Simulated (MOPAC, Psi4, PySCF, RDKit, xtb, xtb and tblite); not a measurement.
Two geometries of SMILES c1c(ccs1)-c1[nH]ccc1, relaxed at GFN2-xTB with one dihedral held; other torsions can differ between them too.

Structure A

```
17

C     -2.5568    -0.9420    -0.4701
C     -2.6953     0.3379    -0.0095
N     -1.4546     0.8721     0.1358
C     -0.5155    -0.0456    -0.2368
C      0.9151     0.2324    -0.1288
C      1.7571    -0.3208     0.8760
C      3.0301     0.1349     0.8014
S      3.2432     1.2598    -0.4830
C      1.5882     1.1131    -0.9214
C     -1.1773    -1.1908    -0.6056
H     -3.3496    -1.6306    -0.6855
H     -3.5768     0.9003     0.2274
H     -1.2494     1.8052     0.4522
H      1.4108    -1.0307     1.6052
H      3.8657    -0.1125     1.4254
H      1.2091     1.6766    -1.7510
H     -0.7211    -2.0985    -0.9478
```

Structure B

```
17

C     -2.5415    -0.9011    -0.5663
C     -2.7201     0.3254     0.0131
N     -1.4962     0.8626     0.2526
C     -0.5264    -0.0088    -0.1525
C      0.8894     0.3174    -0.0722
C      1.5725     0.6287     1.1381
C      2.9012     0.8160     0.9573
S      3.3683     0.6027    -0.6847
C      1.7465     0.2565    -1.1311
C     -1.1551    -1.1093    -0.6859
H     -3.3139    -1.5772    -0.8751
H     -3.6202     0.8498     0.2668
H     -1.3203     1.7575     0.6781
H      1.0804     0.7045     2.0919
H      3.6468     1.0568     1.6887
H      1.5117     0.0327    -2.1522
H     -0.6696    -1.9748    -1.0911
```

Task: Which is lower in energy at the level B3LYP-D3(BJ)/def2-SVP // GFN2-xTB (Psi4), and by how much?

Result: B is lower, by 4.81 kJ/mol (dihedral N3–C4–C5–C6: 105° in A, 60° in B).

E(B) − E(A) in kJ/mol at the other levels, on the same two geometries: GFN2-xTB (xtb and tblite) -4.52; MMFF94 // GFN2-xTB (RDKit) -21.54; B3LYP/def2-SVP // GFN2-xTB (Psi4) -4.48; PBE/def2-SVP // GFN2-xTB (Psi4) -4.88; PBE-D3(BJ)/def2-SVP // GFN2-xTB (Psi4) -5.05; UFF // GFN2-xTB (RDKit) -9.34; PM7, restricted, heats of formation // GFN2-xTB (MOPAC) -2.14; AM1, restricted, heats of formation // GFN2-xTB (MOPAC) -2.81; GFN1-xTB // GFN2-xTB (xtb) -4.99; restricted B3LYP/6-31G*, spherical d, density fitting // GFN2-xTB (PySCF) -4.09; restricted Hartree-Fock/6-31G*, spherical d, density fitting // GFN2-xTB (PySCF) -2.64; restricted BP86/6-31G*, spherical d, density fitting // GFN2-xTB (PySCF) -4.34; restricted LDA (SVWN5)/6-31G*, spherical d, density fitting // GFN2-xTB (PySCF) -5.32.
